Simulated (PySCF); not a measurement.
Molfile (atoms numbered from 1):
```
C5H11ClSi
     RDKit          3D

 18 17  0  0  0  0  0  0  0  0999 V2000
    2.8120   -0.9283    0.3081 Si  0  0  0  0  0  4  0  0  0  0  0  0
    1.9310    0.7211   -0.0919 C   0  0  0  0  0  0  0  0  0  0  0  0
    0.5397    0.4842   -0.5560 C   0  0  0  0  0  0  0  0  0  0  0  0
   -0.5512    0.7427    0.1485 C   0  0  0  0  0  0  0  0  0  0  0  0
   -1.9473    0.4701   -0.3229 C   0  0  0  0  0  0  0  0  0  0  0  0
   -2.6549   -0.4683    0.6454 C   0  0  0  0  0  0  0  0  0  0  0  0
   -4.3156   -0.8152    0.0886 Cl  0  0  0  0  0  0  0  0  0  0  0  0
    2.0674   -1.6212    1.3596 H   0  0  0  0  0  0  0  0  0  0  0  0
    4.1723   -0.6285    0.7565 H   0  0  0  0  0  0  0  0  0  0  0  0
    2.8556   -1.7591   -0.8961 H   0  0  0  0  0  0  0  0  0  0  0  0
    2.4925    1.2422   -0.8694 H   0  0  0  0  0  0  0  0  0  0  0  0
    1.9260    1.3584    0.7931 H   0  0  0  0  0  0  0  0  0  0  0  0
    0.4467    0.0477   -1.5427 H   0  0  0  0  0  0  0  0  0  0  0  0
   -0.4692    1.1803    1.1354 H   0  0  0  0  0  0  0  0  0  0  0  0
   -1.9250    0.0227   -1.3179 H   0  0  0  0  0  0  0  0  0  0  0  0
   -2.5088    1.4068   -0.3820 H   0  0  0  0  0  0  0  0  0  0  0  0
   -2.1381   -1.4256    0.7152 H   0  0  0  0  0  0  0  0  0  0  0  0
   -2.7419   -0.0237    1.6370 H   0  0  0  0  0  0  0  0  0  0  0  0
  1  2  1  0
  2  3  1  0
  3  4  2  0
  4  5  1  0
  5  6  1  0
  6  7  1  0
  1  8  1  0
  1  9  1  0
  1 10  1  0
  2 11  1  0
  2 12  1  0
  3 13  1  0
  4 14  1  0
  5 15  1  0
  5 16  1  0
  6 17  1  0
  6 18  1  0
M  END
```

PySCF 2.14.0 with density-fitted response routines calculation with geometry: GFN2-xTB and NMR shieldings at PBE0/pcSseg-1/GIAO; one conformer, relativity neglected, averaged over atoms made equivalent by symmetry, fast rotation or ring inversion, isolated molecule.

Question: Predict the 2D correlation tables (HSQC, COSY, HMBC).

Answer: 

HSQC (one-bond C–H):
| δH | δC |
| --- | --- |
| 5.94 (H13) | 138.8 (C3) |
| 5.47 (H14) | 132.3 (C4) |
| 3.37 (H17/H18) | 49.7 (C6) |
| 2.45 (H15/H16) | 43.6 (C5) |
| 1.73 (H11/H12) | 18.9 (C2) |

COSY cross peaks (H two or three bonds apart, from the bond graph; peaks can be absent where the dihedral angle is near 90°):
| δH | δH |
| --- | --- |
| 5.94 (H13) | 5.47 (H14) |
| 5.94 (H13) | 1.73 (H11/H12) |
| 5.47 (H14) | 2.45 (H15/H16) |
| 3.81 (H8/H9/H10) | 1.73 (H11/H12) |
| 3.37 (H17/H18) | 2.45 (H15/H16) |

HMBC (two and three bonds, from the bond graph):
| δH | δC |
| --- | --- |
| 5.94 (H13) | 132.3 (C4), 43.6 (C5), 18.9 (C2) |
| 5.47 (H14) | 138.8 (C3), 49.7 (C6), 43.6 (C5), 18.9 (C2) |
| 3.81 (H8/H9/H10) | 138.8 (C3), 18.9 (C2) |
| 3.37 (H17/H18) | 132.3 (C4), 43.6 (C5) |
| 2.45 (H15/H16) | 138.8 (C3), 132.3 (C4), 49.7 (C6) |
| 1.73 (H11/H12) | 138.8 (C3), 132.3 (C4) |

δ = σ(ref) − σ, references computed at the same level: TMS for ¹H (σref 31.72) and ¹³C (σref 186.93).

Short H···H contacts in this conformer between protons four or more bonds apart (candidates for NOE cross peaks, intensity ∝ r⁻⁶): H13···H15 2.38 Å, H12···H14 2.43 Å, H14···H18 2.62 Å.

Carbons that carry Cl, above all several Cl atoms, come out too deshielded, partly because spin–orbit coupling is missing. Shifts are as computed. Against solution values, carbons near 30 ppm lie about +3 ppm off and those near 130 ppm about +5 ppm; carbons on Cl a further +6 ppm. Of 1309 compounds with measured shifts, 239 miss one by over three times the rms of a fit or turn the order of signals round; such compounds aren't used in these exercises.

Timing: the PBE0/pcSseg-1 NMR shielding run behind this (18 atoms in its input) took 57 s (wall time) on one thread of Arm Neoverse N1, with a peak memory of 0.84 GiB. The host was shared with other jobs, which can slow a run.
